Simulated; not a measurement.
Reactions of `B[C](=C)[SnH3]`.

Gas-phase electronic energies from the program, PBE0-D4/def2-TZVP geometries. CCSD(T)/CBS adds triple-zeta CCSD(T) − MP2 to the extrapolated MP2 energy (def2 sets, frozen cores). This one scheme is used for every species, atoms too. DFT in def2-TZVPP. No spin–orbit coupling; open shells (•) take unrestricted orbitals. Spin–orbit coupling would lower the free atoms: a little for B, C; strongly for Sn. Elements past krypton have def2 core potentials. For Sn outer-core shells are correlated without core-valence functions, so the limit isn't a true one: a few kJ/mol of doubt a bond, and 10 to 20 or more in all where bonds break to atoms. Each species was taken in one conformer, which may not be the lowest.

| reaction | ωB97M-V (kJ/mol) | B2PLYP (kJ/mol) | CCSD(T)/CBS(def2) (kJ/mol) |
| --- | --- | --- | --- |
| `B[C](=C)[SnH3]` + `NC(=O)S` → `BNC(=O)S` + `C=[CH][SnH3]` | -102 | -103 | -101 |
| `B[C](=C)[SnH3]` + `BNC` → `BN(B)C` + `C=[CH][SnH3]` | -73 | -71 | -72 |
| `B[C](=C)[SnH3]` + `FCS` → `FC[S][SnH3]` + `BC=C` | -78 | -78 | -76 |
| `B[C](=C)[SnH3]` + H₂ → `[SnH4]` + `BC=C` | -44 | -46 | -32 |
| `B[C](=C)[SnH3]` + `[SiH3]S` → `[SiH3][S][SnH3]` + `BC=C` | -87 | -87 | -87 |
| `B[C](=C)[SnH3]` + `N=C=O` → `O=C=[N][SnH3]` + `BC=C` | -67 | -71 | -65 |
| `B[C](=C)[SnH3]` + `CN[SiH2]N` → `BN[SiH2]NC` + `C=[CH][SnH3]` | -119 | -118 | -116 |
| `B[C](=C)[SnH3]` + H₂O → `BC(=C)O` + `[SnH4]` | 28 | 29 | 47 |
| `B[C](=C)[SnH3]` + `[OH][Al]([Cl])[Cl]` → `B[O][Al]([Cl])[Cl]` + `C=[CH][SnH3]` | -113 | -116 | -110 |
| `B[C](=C)[SnH3]` → B• + 2 C• + 7 H• + Sn• | 3697 | 3652 | 3693 |

Largest T1 diagnostic: 0.018, for `N=C=O`.

Wall times of runs on species here (2 to 14 atoms): PBE0-D4/def2-TZVPP single point (21 runs), 0.05 to 15 s each; PBE0-D4/def2-TZVP vibrational analysis (18 runs), 0.15 s to 6.5 min each. They ran on 2 to 4 threads of various AMD EPYC, Arm Neoverse and Intel Xeon processors (where recorded). Some hosts were shared with other jobs. The program was a development build.
